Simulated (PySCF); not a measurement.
H₅OSi₂ (SMILES [SiH2]O[SiH3]), doublet, geometry from GFN2-xTB; SVWN5/def2-SV(P) in PySCF.

This input is right and runs as meant.

The PySCF input:
```python
from pyscf import gto, scf, dft

mol = gto.Mole()
mol.atom = '''
    Si    1.54379394   -0.43422342    0.39501136
    O    -0.03710541   -0.09917460    0.23599515
    Si   -1.43565834    0.41521007   -0.39304454
    H     1.90743865   -1.40401670   -0.62842337
    H     2.27646043    0.82369731    0.36453240
    H    -1.24322432    1.78997057   -0.85374532
    H    -1.76684789   -0.47438927   -1.50486579
    H    -2.39088219    0.32432197    0.70700531
'''
mol.basis = 'def2-sv(p)'
mol.spin = 1
mol.verbose = 4
mol.build()

mf = dft.UKS(mol)
mf.xc = 'lda,vwn'
mf.kernel()
```

It converges to -654.06134 Eh.

Edit:
```diff
 mol.basis = 'def2-sv(p)'
-mol.spin = 1
+mol.spin = 3
 mol.build()
```

Question: What does the program do after this edit?

Answer: The spin was typed as 3, another state of the same parity. The run ends without an error, but with the wrong result: -653.82682 Eh against -654.06134 Eh for the correct input (147.2 kcal/mol). Signs: electrons (alpha, beta) 22, 19 in place of 21, 20; <S^2> 3.75 in place of 0.75.

Edit:
```diff
 mol.spin = 1
+mol.max_memory = 4
 mol.build()
```

Question: What happens when this is run?

Answer: max_memory was typed in GB, but PySCF reads MB. The program accepts it and gives the same energy as the correct input, -654.06134 Eh, so here the slip does no harm.

Edit:
```diff
 mol.basis = 'def2-sv(p)'
-mol.spin = 1
 mol.build()
```

Question: What does the program do after this edit?

Answer: spin was left out for an open shell. The program stops before any SCF cycle: `RuntimeError: Electron number 41 and spin 0 are not consistent`.
